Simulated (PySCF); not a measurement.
**Md⁹⁹⁺: ionisation energy**

Md⁹⁹⁺ 1s2 (1S) → Md¹⁰⁰⁺ 1s1 (2S), as a difference of total energies. All numbers are calculated (PySCF 2.14, the spin-free X2C one-electron Hamiltonian (Gaussian nucleus), in an even-tempered Gaussian basis (16 s from 400 bohr⁻², ratio 2.2; 7 p from 610 bohr⁻², ratio 2.4; 4 d from 1800 bohr⁻², ratio 2.4; 3 f from 2700 bohr⁻², ratio 2.4; 3 g from 4100 bohr⁻², ratio 2.4)). Correlated levels: nothing frozen; virtual orbitals above 40 to 60 times the deepest correlated orbital energy dropped. The calculations carry no spin-orbit coupling.

```csv
method,ionisation energy (eV),difference from reference (eV)
UHF,162626.2,+560.2
MP2 (all electrons),162629.5,+563.5
SCS-MP2 (all electrons),162630.1,+564.1
CCSD (all electrons),162629.5,+563.5
```

Reference: 162066 ± 7 eV (theoretical estimate listed by NIST; NIST Atomic Spectra Database, ionization energies).

For this ion Breit and QED terms and the two-electron picture change, all absent here, outweigh the differences among the correlated methods.

With two correlated electrons CCSD is exact in that space.
